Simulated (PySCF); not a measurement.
H₂B₃O₃, charge +1, singlet, at a GFN2-xTB geometry (a state made from the parent by changing its charge). Base run: CAMB3LYP/STO-3G (PySCF).

Input for PySCF:
```python
from pyscf import gto, scf, dft

mol = gto.Mole()
mol.atom = '''
    B     0.72387614    0.90392804   -0.38344766
    O     1.41431726   -0.11865210   -0.12439755
    B     0.56999882   -1.20043782    0.33195212
    O    -0.72807142   -0.90916684    0.38566996
    B    -1.34809318    0.22880569    0.08021571
    O    -0.47623294    1.29006897   -0.37251928
    H     1.07910460   -2.20877624    0.60727368
    H    -2.48811664    0.44929637    0.13910038
'''
mol.basis = 'sto-3g'
mol.charge = 1
mol.verbose = 4
mol.symmetry = True
mol.build()

mf = dft.RKS(mol)
mf.xc = 'camb3lyp'
mf.kernel()
mf.analyze()
```

The base run was repeated with changes; each row names its change, and settings that it needs were set with it.

```
change                               ΔE vs base (eV)  point group used  SCF cycles
-----------------------------------  ---------------  ----------------  ----------
base                                            0.00               C2v           9
symmetry_subgroup = Cs                          0.00                Cs           9
irrep_nelec = A1:22 A2:2 B1:4 B2:12            19.09               C2v          12
irrep_nelec = A1:20 A2:4 B1:4 B2:12            19.27               C2v          10
irrep_nelec = A1:18 A2:2 B1:6 B2:14            19.98               C2v          12
symmetry_subgroup = C2                          0.00                C2           9
irrep_nelec = A1:18 A2:2 B1:4 B2:16            35.92               C2v          13
symmetry = off                                  0.00                C1           9
```
